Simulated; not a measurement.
# How the barrier moves along a series

1,2-elimination: in every member these bonds form or tighten: H–N; these break or loosen: B–N, H–S. Only the spectator groups change.

Gas-phase electronic energies, without zero-point energy, by CCSD(T) at an estimated basis limit (MP2 extrapolated from triple and quadruple zeta, plus CCSD(T) − MP2 in triple zeta); the program, def2-TZVPP and QZVPP, frozen cores, on PBE0-D4/def2-TZVP structures. Extrapolation: Hartree–Fock as exp(−7.88 √X), correlation as X^−2.97. All energies, in eV, count from the reactant; the end structure is reached by relaxing down from the saddle. Brackets give SMILES, or, where every atom is bracketed, only which atoms are joined. Steps whose reference was doubtful or whose search ended elsewhere are left out.

| reactants | products | saddle | end structure | saddle by PBE-D4/TZ |
| --- | --- | --- | --- | --- |
| BNH₄S ([NH2][BH][SH]) | BHS ([BH][S]) + NH₃, still joined by a dative B–N bond | 1.953 | 1.082 | 1.700 |
| CH₅BFNS ([CH3][NH][B]([F])[SH]) | CH₅N ([CH3][NH2]) + BSF, still joined by a dative B–N bond | 1.833 | 0.887 | 1.532 |
| CH₆BNS ([CH3][B]([NH2])[SH]) | CH₃BS ([CH3][B][S]) + NH₃, still joined by a dative B–N bond | 1.907 | 1.091 | 1.620 |
| CH₆BNS ([CH3][NH][BH][SH]) | CH₅N ([CH3][NH2]) + BHS ([BH][S]), still joined by a dative B–N bond | ? | 0.942 | 1.670 |

(1) What is the height of the saddle for CH₆BNS ([CH3][NH][BH][SH])? (To be estimated.)

(2) How do the PBE-D4 saddles lie against the coupled-cluster estimate?

The T1 diagnostic stays at or below 0.017.

For scale, one of the runs: CCSD(T)/def2-TZVPP, 236 basis functions, launched by `dft run in.yaml --threads 4 --pin off --events-out ev --progress --plain --max-ram 9574MiB`. Time: 2.2 min of wall clock on 4 CPU threads of an Intel Xeon; the host was shared. Peak host memory: 4.5 GiB.

Answers

(1) Computed: 1.902 eV relative to the reactant, between the members at 1.833 and 1.907.

(2) All lower, by 0.232 to 0.300 eV.
